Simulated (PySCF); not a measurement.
Several structures and their simulated spectra, in scrambled order.

A. SMILES [C@]12(F)C[C@H]1C2
B. SMILES C[C@]12[C@H]3[C@@H]4[C@@H]5[C@H]3[C@H]1[C@]5(C1CCC1)[C@@H]42
C. SMILES FC=C1CC1
D. SMILES C[C@@H]1C=C1F
E. SMILES CC#CCF

Spectrum 1. $^{13}$C{$^{1}$H} NMR (computed): δ 149.8 (CH, d, J = 337.5 Hz), 105.0 (C, d, J = 14.1 Hz), 5.3 (CH2, d, J = 4.5 Hz), 4.0 (CH2, d, J = 7.0 Hz).

Spectrum 2. $^{13}$C{$^{1}$H} NMR (computed): δ 92.1 (C, d, J = 10.9 Hz), 79.9 (C, d, J = 19.8 Hz), 71.3 (CH2, d, J = 241.1 Hz), 4.8 (CH3).

Spectrum 3. $^{13}$C{$^{1}$H} NMR (computed): δ 55.4 (C), 50.4 (C), 50.2 (CH), 48.4 (CH), 47.1 (CH), 39.8 (CH), 37.9 (CH), 23.9 (CH2), 20.4 (CH3), 19.8 (CH2).

Spectrum 4. $^{13}$C{$^{1}$H} NMR (computed): δ 159.0 (C, d, J = 508.7 Hz), 81.1 (CH, d, J = 31.4 Hz), 29.9 (CH, d, J = 15.7 Hz), 24.4 (CH3, d, J = 3.6 Hz).

Spectrum 5. $^{13}$C{$^{1}$H} NMR (computed): δ 72.9 (C, d, J = 406.2 Hz), 34.6 (CH2, d, J = 6.0 Hz), 5.8 (CH, d, J = 6.0 Hz).

[PySCF 2.14: couplings computed with B3LYP/pcJ-1 (spin–dipole term left out of most H,H and C,H couplings); PBE0/pcSseg-1 with gauge-including orbitals; PBE0-D3(BJ)/def2-SVP structure; one computed conformer; isolated molecule; relativity neglected; equivalent nuclei averaged]

Referencing at the same level of theory: $^{13}$C vs TMS. One-bond C–F couplings are unscaled and too large by tens of Hz. Shifts are as computed. Against solution values, carbons near 30 ppm lie about +2 ppm off and those near 130 ppm about +5 ppm. Of 1313 compounds with measured shifts, 239 miss one by over three times the rms of a fit or turn the order of signals round; such compounds aren't used in these exercises.

Problem. Match each spectrum to its structure.

Solution. 1–C, 2–E, 3–B, 4–D, 5–A.

- Spectrum 1 (C): 4 $^{13}$C signals; δC 149.8 is an alkene CH; δC 105.0 is a fully substituted alkene carbon.
- Spectrum 2 (E): 4 $^{13}$C signals; δC 92.1 is an alkyne carbon; δC 79.9 is an alkyne carbon.
- Spectrum 3 (B): 10 $^{13}$C signals; δC 50.4 is a quaternary sp3 carbon in a ring; δC 50.2 is an sp3 CH in a ring.
- Spectrum 4 (D): 4 $^{13}$C signals; δC 159.0 is a fully substituted alkene carbon; δC 29.9 is a three-membered-ring carbon.
- Spectrum 5 (A): 3 $^{13}$C signals; δC 72.9 is a three-membered-ring carbon; δC 34.6 is a three-membered-ring carbon.

Wall times with 10 to 29 atoms in the input: PBE0/pcSseg-1 NMR shielding (5 runs), 5.7 to 55 s each; B3LYP/pcJ-1 indirect spin-spin coupling (5 runs), 13 s to 2.8 min each. They ran on 1 to 2 threads of Intel Xeon 6975P-C (where recorded). The times give a sense of scale, and aren't a controlled comparison. Some hosts were shared with other jobs.
